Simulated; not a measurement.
Reactions of BFH7NSi2 (`N[SiH]([SiH3])BF`).

Program: an electronic-structure code. Geometries: PBE0-D4/def2-TZVP. ΔE: electronic, gas phase. CCSD(T)/CBS is the MP2 limit (def2-TZVPP, def2-QZVPP) plus CCSD(T) − MP2 in def2-TZVPP, frozen cores. This one scheme is used for every species. DFT in def2-TZVPP. B3LYP here is the variant with VWN-RPA as its local correlation; programs differ in this. One conformer a species, not always the lowest.

| reaction | B3LYP-D4 (kJ/mol) | MP2/CBS(def2) (kJ/mol) | CCSD(T)/CBS(def2) (kJ/mol) |
| --- | --- | --- | --- |
| `N[SiH]([SiH3])BF` + `BOC(C)F` → `CC(F)BF` + `BO[SiH](N)[SiH3]` | -163 | -176 | -166 |
| `N[SiH]([SiH3])BF` + `OBO` → `OBOBF` + `N[SiH2][SiH3]` | -152 | -155 | -151 |
| `N[SiH]([SiH3])BF` + `CCC[SiH2]O` → `O[SiH2]CC[SiH3]` + `C[SiH](N)BF` | -31 | -40 | -32 |
| `N[SiH]([SiH3])BF` + `C=O` → `O=CBF` + `N[SiH2][SiH3]` | -13 | -18 | -16 |
| `N[SiH]([SiH3])BF` + `OCO[SiH3]` → `N[SiH]([SiH3])O[SiH3]` + `OCBF` | -207 | -221 | -211 |
| `N[SiH]([SiH3])BF` + `FCCl` → `FC([SiH3])Cl` + `N[SiH2]BF` | 27 | 21 | 25 |
| `N[SiH]([SiH3])BF` + `C=N` → `C=N[SiH](N)[SiH3]` + `BF` | -74 | -85 | -73 |
| `N[SiH]([SiH3])BF` + `O[SiH2][SiH3]` → `FBO[SiH2][SiH3]` + `N[SiH2][SiH3]` | -183 | -185 | -181 |
| `N[SiH]([SiH3])BF` + `CO[SiH2]S` → `CO[SiH2]S[SiH3]` + `N[SiH2]BF` | -62 | -77 | -66 |
| `N[SiH]([SiH3])BF` + `C1N[SiH2]1` → `N[SiH2][SiH3]` + `FBC1N[SiH2]1` | -62 | -70 | -63 |

Largest T1 diagnostic: 0.015, for `C=O`.

Wall times of runs on species here: PBE0-D4/def2-TZVP vibrational analysis (14 runs), 2.1 s to 3.7 min each. They ran on 2 to 4 threads of various AMD EPYC, Arm Neoverse and Intel Xeon processors (where recorded), plus one NVIDIA H100 GPU for 2 of the runs. Some shared hosts and GPUs; development build.
